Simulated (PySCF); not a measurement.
**HAt and its ions**

r²SCAN; basis H cc-pVDZ, At cc-pVDZ-PP with ECP60; scalar-relativistic core potentials; PySCF 2.14. Neutral (UKS): singlet (closed shell), Re = 1.710 Å, ωe = 2155 cm⁻¹, De = 3.06 eV, HOMO -6.61 eV, LUMO -1.61 eV.

HAt⁺ (UKS): doublet (π ↑), Re = 1.728 Å, ωe = 2088 cm⁻¹. The energies at the minima are -263.19137 hartree for HAt and -262.82189 for HAt⁺.

Question: Work out the adiabatic ionisation energy, without and with harmonic zero-point energies (1 hartree = 27.2114 eV, 1 eV = 8065.5 cm⁻¹), and the change of the bond length.

Answer: At r²SCAN: 0.36948 hartree = 10.054 eV between the minima; the zero-point term (2088.0 − 2155.0)/2 cm⁻¹ = -0.004 eV makes it 10.050 eV. Re changes by +1.8 pm against the neutral. Minus the HOMO energy is 6.61 eV, -3.44 eV from the value between the minima; self-interaction puts the Kohn–Sham level too high, less so with exact exchange. The electron leaves a π orbital, which is non-bonding in a hydride.

Spin–orbit coupling is left out, which matters for elements this heavy, above all for dissociation energies. States were picked by a PBE0 search and need not be the measured ground states.
